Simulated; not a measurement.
Reaction (redistribution): `O[SiH](O)[SiH2]F` + `C[SiH](C)[SeH]` → `C[SiH2][SiH](O)O` + `C[SiH](F)[SeH]`

Program: an electronic-structure code. Geometries: PBE0-D4/def2-TZVP. ΔE: electronic, gas phase. CCSD(T)/CBS is the MP2 limit (def2-TZVPP, def2-QZVPP) plus CCSD(T) − MP2 in def2-TZVPP, frozen cores. DFT in def2-TZVPP. For Se outer-core shells are correlated without core-valence functions, which leaves a few kJ/mol of doubt a bond. Scalar relativity is left out up to krypton. Each species was taken in one conformer, which may not be the lowest.

| level | ΔE (kJ/mol) |
| --- | --- |
| PBE0-D4 | -17.4 |
| HF/def2-TZVPP | -11.9 |
| HF/CBS(def2) | -11.8 |
| CCSD/CBS(def2) | -14.6 |

(1) What does CCSD(T)/CBS give? (Best estimate.)

Largest T1 diagnostic among the species: 0.012.

## Answers

(1) Computed: -15.4 kJ/mol. The listed levels differ from it by -2.0, 3.5, 3.6, 0.8 kJ/mol.

In def2-TZVPP, CCSD(T) changes the Hartree–Fock value by −4.5 kJ/mol (the triples alone add −0.8 kJ/mol) and MP2 changes it by −3.1 kJ/mol.

CCSD(T)/CBS has its own doubt, a few kJ/mol and more with outer-core shells, so smaller differences from it don't rank the levels.

Wall times of runs on species here (9 to 13 atoms): PBE0-D4/def2-TZVPP single point (4 runs), 1.7 to 3.8 s each; PBE0-D4/def2-TZVP vibrational analysis (3 runs), 66 s to 3 min each. They ran on 4 threads of various AMD EPYC, Arm Neoverse and Intel Xeon processors. The hosts were shared, so the times are rough. The program was a development build.
